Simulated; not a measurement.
Charge is removed step by step from the 7s1/2 level of Am+, starting from [Rn] 5f7 7s1. All-electron calculation, Dirac Kohn-Sham, BLYP, spin-unpolarised, spherical densities, finite nucleus; open shells are shared between the two j in proportion to 2j + 1; Fermi nuclear charge, rms radius 5.9048 fm. Program: a radial shooting solver on a logarithmic mesh with Libxc functionals.

removed (e)  E - E(0) (eV)  eigenvalue (eV)  E minus straight line (eV)
0                    0.000           -9.077                       0.000
0.1                  0.936           -9.643                      -0.262
0.2                  1.929          -10.215                      -0.468
0.3                  2.979          -10.792                      -0.616
0.4                  4.087          -11.375                      -0.706
0.5                  5.254          -11.963                      -0.738
0.6                  6.480          -12.556                      -0.710
0.7                  7.766          -13.154                      -0.623
0.8                  9.111          -13.756                      -0.476
0.9                 10.517          -14.362                      -0.268
1                   11.984          -14.969                       0.000

Removing the whole electron costs 11.984 eV by Delta-SCF, against 9.077 eV from minus the eigenvalue at the starting occupation. Slater's transition state (half an electron removed) gives 11.963 eV. Integrating minus the eigenvalue over the occupation (Janak's theorem) gives 11.984 eV. The mean slope of the eigenvalue, de/dn, is 5.89 eV per electron. Ionisation energy of Am+ in the NIST Atomic Spectra Database: 11.7 eV (semi-empirical).

Beside tabulated values, note that spin-unpolarised runs miss the spin-polarisation part of the exchange energy of open shells.

Run times: 11 timed runs behind this took 0.26 to 0.27 s of wall time each (median 0.27 s), on one thread (processor not recorded).
